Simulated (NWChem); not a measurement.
System: C2H5AlClN; SMILES of its parts N#CC.[Cl][AlH2]

```xyz
10

Al     1.0618     1.0668    -0.1353
H      1.7374     1.0649    -1.5774
H      1.9492     1.0437     1.1867
Cl    -0.7901     2.1475     0.0143
C     -0.6225    -3.2465    -0.0870
C     -0.0907    -1.9028    -0.0922
N      0.3303    -0.8314    -0.0988
H     -1.7207    -3.2073    -0.0466
H     -0.2471    -3.7919     0.7906
H     -0.3124    -3.7719    -1.0017
```
Atoms are numbered in this order, from 1.

Level: PBE0/def2-SVP (NWChem), optimised geometry, unscaled harmonic frequencies. 

Question: List the harmonic frequencies with IR intensities, and the thermochemistry.

Answer: 
| frequency (cm⁻¹) | IR intensity (km/mol) |
|---|---|
| 13 | 0.0 |
| 51 | 2.6 |
| 97 | 0.2 |
| 188 | 3.7 |
| 318 | 23.8 |
| 393 | 3.9 |
| 426 | 6.3 |
| 495 | 43.0 |
| 522 | 92.6 |
| 533 | 2.6 |
| 707 | 476.4 |
| 780 | 295.7 |
| 993 | 4.2 |
| 1032 | 8.4 |
| 1033 | 8.3 |
| 1379 | 4.4 |
| 1427 | 17.2 |
| 1427 | 17.2 |
| 1914 | 294.3 |
| 1921 | 134.0 |
| 2465 | 71.1 |
| 3077 | 3.2 |
| 3188 | 7.4 |
| 3188 | 6.7 |

```yaml
zero_point_energy: 39.4 kcal/mol
thermal correction to the enthalpy at 298.15 K (with zero-point energy): 44.9 kcal/mol
heat capacity Cv: 24.8 cal/(mol K)
entropy at 298.15 K and 1 atm (symmetry number 1): 91.8 cal/(mol K)
dipole_moment: 9.10 D
```

Rigid rotor and harmonic oscillator; modes under 100 cm⁻¹ make the entropy uncertain.
